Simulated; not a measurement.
Species: Ra2+. Configuration: [Rn]. Calculated with a radial shooting solver on a logarithmic mesh with Libxc functionals: Dirac Kohn-Sham, PBE, spin-unpolarised, spherical densities, finite nucleus; Fermi nuclear charge, rms radius 5.7211 fm.

Normalised radial functions P(r) = r R(r) (large component), r in bohr:

r           5p1/2    5p3/2    6s1/2
0.001402   0.0265   0.0045   0.0662
0.001885   0.0356   0.0078   0.0787
0.002534   0.0485   0.0132   0.0917
0.003406   0.0665   0.0222   0.1037
0.004617   0.0927   0.0374   0.1125
0.006207   0.1282   0.0609   0.1138
0.008345   0.1757   0.0967   0.1027
0.01122    0.2356   0.1480   0.0735
0.01521    0.3052   0.2175   0.0204
0.02044    0.3652   0.2938  -0.0513
0.02749    0.3862   0.3557  -0.1270
0.03695    0.3211   0.3586  -0.1721
0.05008    0.1191   0.2402  -0.1387
0.06733   -0.1948  -0.0220  -0.0050
0.09053   -0.4844  -0.3494   0.1725
0.1217    -0.4931  -0.5110   0.2413
0.165     -0.0373  -0.2419   0.0587
0.2218     0.5916   0.3661  -0.2511
0.2982     0.7350   0.7397  -0.3150
0.4009     0.0343   0.3272   0.0579
0.539     -0.9652  -0.6332   0.4735
0.7305    -1.3678  -1.2773   0.3340
0.9821    -0.9769  -1.1043  -0.3269
1.32      -0.4054  -0.5511  -0.8643
1.775     -0.0955  -0.1609  -0.8619
2.406     -0.0108  -0.0239  -0.4906
3.235     -0.0005  -0.0017  -0.1678
4.349     0.0000  0.0000  -0.0320
5.847     0.0000  0.0000  -0.0029

5p1/2: eigenvalue -200.52 eV, 3 radial nodes at r = 0.0565, 0.168, 0.405 bohr, <r> = 0.768 bohr, 90 % of the charge inside 1.10 bohr. 5p3/2: eigenvalue -161.44 eV, 3 radial nodes at r = 0.0660, 0.187, 0.446 bohr, <r> = 0.849 bohr, 90 % of the charge inside 1.21 bohr. 6s1/2: eigenvalue -46.936 eV, 5 radial nodes at r = 0.0167, 0.0679, 0.175, 0.387, 0.859 bohr, <r> = 1.67 bohr, 90 % of the charge inside 2.38 bohr.

Time and hardware: the calculation behind this took 0.18 s on one thread (processor not recorded).
